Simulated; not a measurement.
The tantalum ion Ta2.5+, configuration [Xe] 4f14 5d(up 2.5, down 0) (fractional occupations, a model configuration). Calculated with a radial shooting solver on a logarithmic mesh with Libxc functionals: scalar-relativistic Kohn-Sham, BLYP, spin-polarised, spherical densities, finite nucleus; Fermi nuclear charge, rms radius 5.3507 fm.

Normalised radial functions P(r) = r R(r), r in bohr:

```
   r/bohr * 5s up, o 5p down, + 4f up (the largest magnitude, 1.26, reaches the edge; | marks zero, & curves that meet)
 0.001238                             & *
 0.001651                             & *
 0.002219                             & *
  0.00296                             &  *
 0.003948                             &  *
 0.005308                             +o  *
 0.007079                             +o  *
 0.009442                             +o  *
  0.01269                             + o*
  0.01693                             + *o
  0.02276                             &   o
  0.03036                          *  +    o
  0.04049                        *    +    o
  0.05444                       *     |+  o
  0.07261                         *   |&
  0.09685                          o  | *+
   0.1302                      o      |     + *
   0.1737                      o      |       *  +
   0.2335                             &                 +
   0.3114                  *          |        o              +
   0.4154                 *           |          o               +
   0.5584                             | &                       +
   0.7448                 o           |                 *  +
    1.001        o                    |             +         *
    1.336         o                   |       +          *
    1.781                o            |   +    *
    2.395                        o    |+ *
    3.194                           o &
     4.26                             &
    5.728                             &
```

5s up: eigenvalue -94.809 eV, 4 radial nodes at r = 0.0222, 0.0888, 0.231, 0.543 bohr, <r> = 1.10 bohr, 90 % of the charge inside 1.58 bohr. 5p down: eigenvalue -59.898 eV, 3 radial nodes at r = 0.0804, 0.234, 0.583 bohr, <r> = 1.28 bohr, 90 % of the charge inside 1.88 bohr. 4f up: eigenvalue -46.183 eV, 0 radial nodes, <r> = 0.640 bohr, 90 % of the charge inside 1.07 bohr.

The calculation behind this took 0.39 s (wall time) on one thread (processor not recorded).
